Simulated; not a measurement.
Consider the hydrogenolysis of a C–O bond: `B/C(O)=C/C` + H₂ → `B/C=C/C` + H₂O.

Program: an electronic-structure code. Geometries: PBE0-D4/def2-TZVP. ΔE: electronic, gas phase. CCSD(T)/CBS adds triple-zeta CCSD(T) − MP2 to the extrapolated MP2 energy (def2 sets, frozen cores). This one scheme is used for every species. Double bonds are as drawn, so ΔE can hold a change between cis and trans. Functionals use def2-TZVPP. B3LYP here is the variant with VWN-RPA as its local correlation; programs differ in this. Each species was taken in one conformer, which may not be the lowest.

| level | ΔE (kJ/mol) | difference from CCSD(T)/CBS |
| --- | --- | --- |
| PBE-D4 | -59.9 | 21.4 |
| r2SCAN-D4 | -64.0 | 17.3 |
| PBE0-D4 | -70.7 | 10.6 |
| B3LYP-D4 | -70.1 | 11.2 |
| ωB97X-V | -72.2 | 9.1 |
| B2PLYP | -77.3 | 4.0 |
| r2SCAN | -64.9 | 16.4 |
| PBE0 | -73.7 | 7.6 |
| B3LYP | -75.7 | 5.6 |
| HF/def2-TZVPP | -99.1 | -17.8 |
| MP2/def2-TZVPP | -79.8 | 1.5 |
| CCSD/def2-TZVPP | -84.9 | -3.6 |
| CCSD(T)/def2-TZVPP | -78.6 | 2.7 |
| MP2/def2-QZVPP | -81.5 | -0.2 |
| SCS-MP2/def2-QZVPP | -83.3 | -2.0 |
| MP2/CBS(def2) | -82.5 | -1.2 |
| CCSD(T)/CBS | -81.3 | 0 |

Largest T1 diagnostic among the species: 0.012.

From PBE to PBE0 (25 % exact exchange), in def2-TZVPP and without D4, ΔE moves by −10.3 kJ/mol. The D4 term adds +5.6 kJ/mol with B3LYP and +3.0 kJ/mol with PBE0; it sums over pairs of atoms, weighted by their polarisabilities, and B3LYP, whose exchange is more repulsive, gets the larger term. In def2-TZVPP, CCSD(T) changes the Hartree–Fock value by +20.5 kJ/mol (the triples alone add +6.3 kJ/mol) and MP2 changes it by +19.3 kJ/mol.

CCSD(T)/CBS has its own doubt, a few kJ/mol and more with outer-core shells, so smaller differences from it don't rank the levels.

Wall-clock times of runs on species here (2 to 12 atoms): CCSD(T)/def2-QZVPP single point (2 runs), 0.15 to 1.4 s each on 2 threads; PBE-D4/def2-TZVPP single point (4 runs), 0.1 to 2.8 s each on 2 to 4 threads; wB97X-V/def2-TZVPP single point (4 runs), 0.15 to 7.5 s each on 2 to 4 threads; CCSD(T)/def2-TZVPP single point (4 runs), 0.1 s to 2.7 min each on 2 to 4 threads. They ran on Arm Neoverse V1 or Arm Neoverse V2 (where recorded). Some hosts were shared, and the program was a development build.
